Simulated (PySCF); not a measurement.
**Two-component Hartree-Fock for Db⁸⁸⁺ (dubnium, charge +88)**

Start: [Ne] 3s2 3p5; 3p1/2 filled at m_j = +1/2; 3p3/2 filled at m_j = -3/2, -1/2, +1/2, +3/2. Calculated with PySCF 2.14 in an uncontracted even-tempered set (17 s from 40 bohr⁻², ratio 2.4; 15 p from 52 bohr⁻², ratio 2.4; 4 d from 180 bohr⁻², ratio 2.6; 4 f from 270 bohr⁻², ratio 2.6): generalised Hartree-Fock with the X2C-1e Hamiltonian and a Gaussian nucleus; one run each with spin-orbit coupling (SO) screened by Boettger's factors, then bare. This is a chosen level, not necessarily the ground level.

```json
{"spinor shell": "1s1/2", "electrons": "2", "ε, screened SO (eV)": "-170531.9", "ε, bare SO (eV)": "-170524.6", "weight of nominal j (bare SO)": "1.000", "rms radius, bare SO (bohr)": "0.0122"}
{"spinor shell": "2s1/2", "electrons": "2", "ε, screened SO (eV)": "-40571.2", "ε, bare SO (eV)": "-40569.4", "weight of nominal j (bare SO)": "1.000", "rms radius, bare SO (bohr)": "0.0495"}
{"spinor shell": "2p1/2", "electrons": "2", "ε, screened SO (eV)": "-39628.5", "ε, bare SO (eV)": "-39799.4", "weight of nominal j (bare SO)": "1.000", "rms radius, bare SO (bohr)": "0.0406"}
{"spinor shell": "3s1/2", "electrons": "2", "ε, screened SO (eV)": "-15961.8", "ε, bare SO (eV)": "-15961.4", "weight of nominal j (bare SO)": "1.000", "rms radius, bare SO (bohr)": "0.122"}
{"spinor shell": "3p1/2", "electrons": "1", "ε, screened SO (eV)": "-15610.0", "ε, bare SO (eV)": "-15654.5", "weight of nominal j (bare SO)": "1.000", "rms radius, bare SO (bohr)": "0.114"}
{"spinor shell": "3p3/2", "electrons": "4", "ε, screened SO (eV)": "-13518.5", "ε, bare SO (eV)": "-13509.6", "weight of nominal j (bare SO)": "1.000", "rms radius, bare SO (bohr)": "0.133"}
```

(1) Where does 2p3/2 lie, and what is the 2p spin-orbit splitting (bare SO)?

```
   quantity   screened SO       bare SO
E (hartree)  -28854.61074  -28863.13525
        M_J           1/2           1/2
       ⟨J²⟩         0.750         0.750
       ⟨L²⟩         2.219         2.229
       ⟨S²⟩         0.969         0.979
```

Each row is a mean over spinors that exchange with the open shell spreads, by up to 42.300 eV (2p1/2).

Breit and QED terms are absent; they matter most for the inner s and p1/2 levels.

Densities and radii are taken from the X2C orbitals without a picture-change correction, which distorts them close to the nucleus.

## Answers

(1) At -31934.5 eV, 7864.8 eV above 2p1/2.
